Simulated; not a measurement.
Gas-phase electronic energies from the program, PBE0-D4/def2-TZVP geometries. CBS: MP2 limit from def2 TZ/QZ plus the TZ coupled-cluster correction, frozen cores. This one scheme is used for every species. Functionals use def2-TZVPP. def2 core potentials past Kr. For Te outer-core shells are correlated without core-valence functions, which leaves a few kJ/mol of doubt a bond. One conformer a species, not always the lowest.

Reaction (formal exchange of groups at a Te–C bond): `FC(S)[TeH]` + `[CH3][AlH2]` → `[CH3][AlH][TeH]` + `FCS`

| level | ΔE (kcal/mol) |
| --- | --- |
| BHLYP-D4 | -44.2 |
| CCSD/def2-SVP | -45.6 |

Question: What does CCSD(T)/CBS give? (Estimate.)

Answer: the program gave: -42.8 kcal/mol. The listed levels differ from it by -1.4, -2.8 kcal/mol.

Largest T1 diagnostic among the species: 0.012.

In def2-TZVPP, CCSD(T) changes the Hartree–Fock value by +4.3 kcal/mol (the triples alone add +0.8 kcal/mol) and MP2 changes it by +3.8 kcal/mol. From r2SCAN to r2SCAN0 (25 % exact exchange), in def2-TZVPP and without D4, ΔE moves by −1.8 kcal/mol. At CCSD(T), def2-SVP lies −2.0 kcal/mol from the extrapolated value and def2-TZVPP −0.3 kcal/mol.

CCSD(T)/CBS has its own doubt, a few kJ/mol and more with outer-core shells, so smaller differences from it don't rank the levels.

Wall-clock times of runs on species here (6 to 8 atoms): CCSD(T)/def2-SVP single point (4 runs), 0.55 to 5.5 s each; PBE0-D4/def2-TZVP vibrational analysis (4 runs), 36 s to 2.5 min each. They ran on 2 threads of Arm Neoverse V1 or Arm Neoverse V2 (where recorded). Some hosts were shared, and the program was a development build.
